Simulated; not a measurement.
Results of a calculation; reference values are marked as such.
All-electron atom: the dubnium ion Db4+ in [Xe] 4f14 5d10 5f14 6s1 6p6 6d1 6f1 (not the ground configuration). Code: a radial shooting solver on a logarithmic mesh with Libxc functionals. Model: Dirac Kohn-Sham, SOGGA, spin-unpolarised, spherical densities, finite nucleus; open shells fill j = l - 1/2 first; Fermi nuclear charge, rms radius 5.96 fm (estimated from 0.836 A^(1/3) + 0.57 fm).

Spin-orbit splittings of the eigenvalues, e(l+1/2) - e(l-1/2), with zeta = 2 splitting/(2l+1) and mean radii in bohr:

shell	occ.	splitting (eV)	zeta (eV)	<r> j=l-1/2	<r> j=l+1/2
2p	6	7568	5045	0.03593	0.04810
3p	6	1802	1202	0.1111	0.1328
3d	10	331.9	132.7	0.1136	0.1197
4p	6	499.9	333.3	0.2532	0.2938
4d	10	85.89	34.36	0.2862	0.2975
4f	14	24.53	7.008	0.2781	0.2835
5p	6	135.4	90.25	0.5283	0.6118
5d	10	19.74	7.898	0.6593	0.6865
5f	14	3.430	0.9801	0.8701	0.8926
6p	6	24.49	16.33	1.193	1.418
6d	1	2.204	0.8818	1.815	1.897
6f	1	0.1587	0.04533	3.414	3.456
7p	0	4.656	3.104	2.747	3.156

Run time: the calculation behind this needed 0.12 s on one thread (processor not recorded).
